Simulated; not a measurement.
`C[CH]([AlH2])BF` and `CC(F)BF` differ in one atom or group.

PBE0-D4/def2-TZVP geometries, multiplicity 1. Each molecule was computed in one conformer, which needn't be the lowest.

```csv
property,`C[CH]([AlH2])BF`
LUMO energy (PBE0/def2-TZVPP) / eV,-1.75
HOMO–LUMO gap (ωB97M-V/def2-TZVPP) / eV,9.82
HOMO energy (PBE0/def2-TZVPP) / eV,-7.77
size of the dipole moment (PBE/def2-TZVPP) / D,1.61
LUMO energy (PBE/def2-TZVPP) / eV,-2.54
HOMO–LUMO gap (PBE0/def2-TZVPP) / eV,6.02
```

**Question.** Give the same properties after the change, and the shifts. (An estimate is asked.)

**Answer.** The calculation gave: 
```csv
property,`CC(F)BF`,shift
LUMO energy (PBE0/def2-TZVPP) / eV,-1.00,0.75
HOMO–LUMO gap (ωB97M-V/def2-TZVPP) / eV,11.90,2.08
HOMO energy (PBE0/def2-TZVPP) / eV,-8.60,-0.83
size of the dipole moment (PBE/def2-TZVPP) / D,1.22,-0.39
LUMO energy (PBE/def2-TZVPP) / eV,-2.03,0.51
HOMO–LUMO gap (PBE0/def2-TZVPP) / eV,7.60,1.58
```

With PBE0 the HOMO falls by 0.83 eV and the LUMO rises by 0.75 eV, so the gap widens by about 1.58 eV. PBE moves the HOMO by -0.47 eV and ωB97M-V by -1.02 eV. Dipoles are sizes alone; their direction can turn.

Positive LUMOs are unbound, so they and the gaps depend on the basis.

Wall times of runs on species here (10 to 12 atoms): PBE0-D4/def2-TZVPP single point (2 runs), 1.6 to 2.3 s each; wB97M-V/def2-TZVPP single point (2 runs), 7 to 7.5 s each; PBE0-D4/def2-TZVP relaxation (2 runs), 26 to 33 s each. They ran on 4 threads of AMD EPYC 7R13 or Arm Neoverse V2. The hosts were shared, and the program was a development build.
